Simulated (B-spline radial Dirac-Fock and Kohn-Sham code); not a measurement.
## Electron momentum distribution of Bk⁷⁹⁺: Compton profiles

System: berkelium as Bk⁷⁹⁺ in the configuration [Ne] 3s2 3p6.

The run's input, task.json:

```json
{"items": [{
  "Z": 97,
  "q": 79,
  "cfg": [[1, 0, 2], [2, 0, 2], [2, 1, 6], [3, 0, 2], [3, 1, 6]],
  "A": 247,
  "rrms": 5.8153,
  "do": ["scatter"],
  "s": [0.0, 0.05, 0.1, 0.15, 0.2, 0.25, 0.3, 0.35, 0.4, 0.45, 0.5, 0.6, 0.7, 0.8, 0.9, 1.0, 1.1, 1.2, 1.4, 1.6, 1.8, 2.0, 2.5, 3.0, 3.5, 4.0, 5.0, 6.0],
  "pz": [0, 0.1, 0.2, 0.3, 0.4, 0.5, 0.6, 0.8, 1.0, 1.2, 1.4, 1.6, 1.8, 2.0, 2.5, 3.0, 4.0, 5.0, 7.0, 10.0, 15.0, 20.0, 30.0, 40.0, 60.0, 100.0],
  "hv_scatter": [1000, 2000, 10000, 17479.3, 20000, 50000, 500000, 1000000]
}]}
```

Run with: `python xray_run.py task.json out`

Level of theory: the impulse approximation on Dirac-Fock orbitals of the configuration average with a finite nucleus; a radial atomic solver. pz is in atomic units of momentum; subshell profiles are per electron, for a selection of subshells; open shells are spread over both j values by their weights.

```
 pz   J total   J 2p1/2   J 3s1/2   J 3p1/2   J 3p3/2
  0    0.4277    0.0116    0.0495    0.0290    0.0322
0.8    0.4268    0.0116    0.0491    0.0290    0.0322
  1    0.4264    0.0116    0.0489    0.0290    0.0322
1.2    0.4258    0.0116    0.0486    0.0290    0.0322
1.4    0.4251    0.0116    0.0483    0.0290    0.0322
1.6    0.4243    0.0116    0.0480    0.0290    0.0322
1.8    0.4233    0.0116    0.0476    0.0290    0.0322
  2    0.4223    0.0116    0.0471    0.0290    0.0322
2.5    0.4193    0.0116    0.0458    0.0290    0.0321
  3    0.4156    0.0116    0.0443    0.0290    0.0321
  4    0.4061    0.0116    0.0407    0.0288    0.0318
  5    0.3940    0.0116    0.0365    0.0285    0.0313
  7    0.3627    0.0116    0.0273    0.0273    0.0294
 10    0.3033    0.0115    0.0153    0.0235    0.0240
 15    0.2042    0.0111   0.00565    0.0142    0.0122
 20    0.1386    0.0104   0.00436   0.00636   0.00457
 30   0.08105   0.00795   0.00310   0.00139   0.00172
 40   0.05113   0.00536   0.00104   0.00121   0.00152
 60   0.02059   0.00204  0.000150  0.000685  0.000517
100  0.005340  0.000322  0.000105  0.000112  4.29e-05
```

J(0) = 0.4277. The 3p3/2 subshell gives the largest part, 30 %.

Mean momentum ⟨p⟩ by subshell (a.u.): 1s1/2 124, 2s1/2 44.4, 2p1/2 57.1, 2p3/2 44.5, 3s1/2 23.4, 3p1/2 27.5, 3p3/2 23.9.

Values without a named source are computed, but for edge energies of neutral atoms, which are taken from tables.
